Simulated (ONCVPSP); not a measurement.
**Scattering properties, ONCV potential for berkelium**

```json
{"Element": "berkelium (Bk)", "Generator": "ONCVPSP 4.0.1", "Type": "optimised norm-conserving Vanderbilt (ONCV)", "Functional": "PBE", "Relativity": "scalar-relativistic", "Frozen core": "[Xe] 4f14 5d10 5f8", "Valence charge": "11", "Reference configuration": "6s2 6p6 6d1 7s2", "Partial waves": "6s+7s: rc 2.50 bohr, ncon 5, nbas 8, qcut 6.1 1/bohr, 2 projectors; 6p: rc 2.70 bohr, ncon 4, nbas 9, qcut 5.8 1/bohr, 2 projectors, debl 1.8 Ha; 6d: rc 3.75 bohr, ncon 4, nbas 9, qcut 4.2 1/bohr, 3 projectors, debl 0.5 Ha", "Local potential": "polynomial inside 2.45 bohr (lpopt 4, dvloc0 6 Ha)", "Core correction": "Teter function, fcfact 5.75, rcfact 1.45"}
```

The phase is arctan(r·R′/R) of the radial function R(r), unwrapped; energies in Ha, scanned from -4 to 5 Ha. A pole is an energy at which the radial function vanishes at the test radius. The pseudo phase is shifted by a multiple of π to meet the all-electron one at the reference energy, and phase errors are pseudo minus all-electron; the curves can meet again beyond the range given. Levels narrower than the energy grid can be missing from the lists of poles.

```json
{"channel": "s", "radius (bohr)": "2.54", "reference energy (Ha)": "-0.17", "poles, all-electron": "-2.07, 2.12", "poles, pseudo": "-2.07, 2.21", "unbroken range about the reference energy with phases within 0.05 rad": "below 3.5", "phase error 1 Ha above the reference energy (rad)": "+0.003"}
{"channel": "p", "radius (bohr)": "2.74", "reference energy (Ha)": "-0.98", "poles, all-electron": "-0.83, 2.63", "poles, pseudo": "-0.83, 2.65", "unbroken range about the reference energy with phases within 0.05 rad": "below 4.2", "phase error 1 Ha above the reference energy (rad)": "+0.000"}
{"channel": "d", "radius (bohr)": "3.81", "reference energy (Ha)": "-0.07", "poles, all-electron": "0.09, 1.65, 4.21", "poles, pseudo": "0.09, 1.65, 4.25", "unbroken range about the reference energy with phases within 0.05 rad": "the whole range", "phase error 1 Ha above the reference energy (rad)": "+0.000"}
```

Phases in the p channel:

```
E (Ha)  all-electron  pseudo
 -3.98         1.411   1.411
 -3.50         1.396   1.396
 -3.02         1.376   1.376
 -2.54         1.347   1.347
 -2.06         1.297   1.297
 -1.58         1.172   1.172
 -1.10        -0.641  -0.641
 -0.62        -1.714  -1.714
 -0.14        -1.937  -1.937
  0.34        -2.481  -2.480
  0.82        -3.978  -3.978
  1.30        -4.448  -4.448
  1.78        -4.594  -4.593
  2.26        -4.670  -4.668
  2.74        -4.725  -4.722
  3.22        -4.777  -4.771
  3.70        -4.843  -4.831
  4.18        -4.971  -4.932
  4.66        -5.500  -5.226
```

Cost: the ONCVPSP run behind this took 9.6 s on one thread (processor not recorded).
